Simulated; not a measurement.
Species: a nucleus of charge 104.6 with 103 electrons. Configuration: [Rn] 5f14 6d1 7s2. Method: scalar-relativistic Kohn-Sham, PBE, spin-unpolarised, spherical densities, finite nucleus; Fermi nuclear charge, rms radius 5.95 fm (estimated from 0.836 A^(1/3) + 0.57 fm); computed with a radial shooting solver on a logarithmic mesh with Libxc functionals.

Unscreened Slater integrals over Kohn-Sham orbitals (cm^-1).

integral    value
F0(6d,6d)   89192
F2(6d,6d)   46876
F4(6d,6d)   30984
F0(6d,7s)   76634
G2(6d,7s)   30054
F0(6d,5f)  112600
F2(6d,5f)   32262
F4(6d,5f)   16025
G1(6d,5f)   14053
G3(6d,5f)   11303
G5(6d,5f)  8734.1
F0(6d,6p)  105380
F2(6d,6p)   48980
G1(6d,6p)   52949
G3(6d,6p)   33069
F0(7s,7s)   69756
F0(7s,5f)   88436
G3(7s,5f)  4372.8
F0(7s,6p)   84510
G1(7s,6p)  9782.1
F0(5f,5f)  218600
F2(5f,5f)  109360
F4(5f,5f)   71908
F6(5f,5f)   53019
F0(5f,6p)  161490
F2(5f,6p)   67337
G2(5f,6p)   38681
G4(5f,6p)   29350
F0(6p,6p)  139260
F2(6p,6p)   76199

Derived for the open shells (J is the average intra-shell exchange parameter used in DFT+U). 6d: Racah B = F2/49 - 5 F4/441 = 605.4 cm^-1, C = 35 F4/441 = 2459 cm^-1, C/B = 4.06, F4/F2 = 0.661, J = (F2 + F4)/14 = 5561 cm^-1.

Run time: the calculation behind this took 0.19 s on one thread (processor not recorded).
